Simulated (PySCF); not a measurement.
**The second ionisation energy along group 16**

Calculated with PySCF 2.14 from differences of total energies of unrestricted determinants, without spin-orbit coupling. Values in eV. The last column holds reference values (NIST; (s) semi-empirical, (t) theoretical, else measured). Unmarked ones compare directly (S terms, centres of terms, or small fine structure); those marked * lie between the lowest fine-structure levels and include a spin-orbit shift.

```json
{"element": "O (x2c-QZVPPall, spin-free X2C)", "configurations": "[He] 2s2 2p3 → [He] 2s2 2p2", "UHF": "34.569", "CCSD (valence)": "35.058", "CCSD(T) (valence)": "35.070", "PBE": "35.271", "PBE0": "35.305", "r2SCAN": "35.477", "reference": "35.121 *"}
{"element": "S (x2c-QZVPPall, spin-free X2C)", "configurations": "[Ne] 3s2 3p3 → [Ne] 3s2 3p2", "UHF": "22.711", "CCSD (valence)": "23.296", "CCSD(T) (valence)": "23.343", "PBE": "23.301", "PBE0": "23.369", "r2SCAN": "23.495", "reference": "23.338 *"}
{"element": "Te (x2c-QZVPPall, spin-free X2C)", "configurations": "[Kr] 4d10 5s2 5p3 → [Kr] 4d10 5s2 5p2", "UHF": "18.344", "CCSD (valence)": "18.783", "CCSD(T) (valence)": "18.815", "PBE": "18.752", "PBE0": "18.854", "r2SCAN": "18.993", "reference": "18.6 ± 0.4 *"}
{"element": "Po (x2c-QZVPPall, spin-free X2C)", "configurations": "[Xe] 4f14 5d10 6s2 6p3 → [Xe] 4f14 5d10 6s2 6p2", "UHF": "17.486", "CCSD (valence)": "n/a", "CCSD(T) (valence)": "n/a", "PBE": "17.844", "PBE0": "17.949", "r2SCAN": "18.075", "reference": "19.3 ± 1.7 (s) *"}
```

Problem. Fill in the row of Se (x2c-QZVPPall, spin-free X2C) ([Ar] 3d10 4s2 4p3 → [Ar] 3d10 4s2 4p2).

Solution. UHF 20.837; CCSD (valence) 21.338; CCSD(T) (valence) 21.373; PBE 21.300; PBE0 21.393; r2SCAN 21.579; reference 21.196 ± 0.01 * (eV).

For Po a determinant mixes LS terms or the coupling is close to jj, so these rows are model values.

"Valence" correlates the outer s and p shells and, in groups 3 to 12 and the f block, the outer d or f shell, open or full, or the next shell where the ion has no valence electron left; the wider scheme adds the next inner shell.
